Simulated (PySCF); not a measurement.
Ge(F)3(NCO) (CF3GeNO), SMILES O=C=[N][Ge]([F])([F])[F]. Heavy atoms are numbered as in [O:1]=[C:2]=[N:3][Ge:4]([F:5])([F:6])[F:7].

Coordinates come from a B3LYP-D3(BJ)/def2-SVP optimisation. This is a generated structure with no PubChem entry under its InChIKey; it may be hypothetical. One conformer was computed; it need not be the lowest.

Method: B3LYP/def2-TZVP (PySCF).

Atomic charges (e), one atom of each kind:

```
atom    IAO  meta-Löwdin
----  -----  -----------
O1    -0.33        -0.31
C2        ?         0.53
N3    -0.59        -0.51
Ge4       ?         1.70
F5        ?        -0.47
```

Q: Some entries are withheld; supply them. (An estimate is asked for; the answer gives what the named calculation found.)

A: 
- C2, IAO: 0.58
- Ge4, IAO: 1.82
- F5, IAO: -0.49
